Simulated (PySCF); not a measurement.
# CHBrSi2: where a starting geometry ends

The starting geometry of this gas-phase singlet was optimised with GFN2-xTB.

```xyz
5

C    -0.4989   -0.2631    0.1741
Br    2.2075    1.3229   -0.3809
Si    0.5093   -0.2204    1.6551
Si    0.0908    0.5469   -1.3746
H    -1.4662   -0.7568    0.1478
```

Question: Predict what it relaxes into with B3LYP-D3(BJ)/def2-SVP.

Answer: A new bond forms, giving a structure with Br2 bridging Si3 and Si4, given below by its coordinates. Contacts that close: Br2–Si3 (3.07 → 2.60 Å).

The energy falls by 0.19 eV over 9 steps:

| step | E − E(last) (eV) |
| --- | --- |
| 1 | 0.187 |
| 2 | 0.051 |
| 3 | 0.104 |
| 4 | 0.013 |
| 5 | 0.007 |
| 6 | 0.002 |
| 7 | 0.001 |
| 8 | 0.000 |
| 9 | 0.000 |

Final geometry (Å):

```xyz
5

C    -0.5326   -0.2611    0.1159
Br    2.1945    1.2456   -0.1562
Si    0.6401   -0.0820    1.4444
Si    0.0239    0.5192   -1.3852
H    -1.4897   -0.7896    0.2102
```

No frequencies were run, so the end isn't proven a minimum. Run with PySCF 2.14.0, 49 s on 2 threads of Arm Neoverse V1, on a shared host.
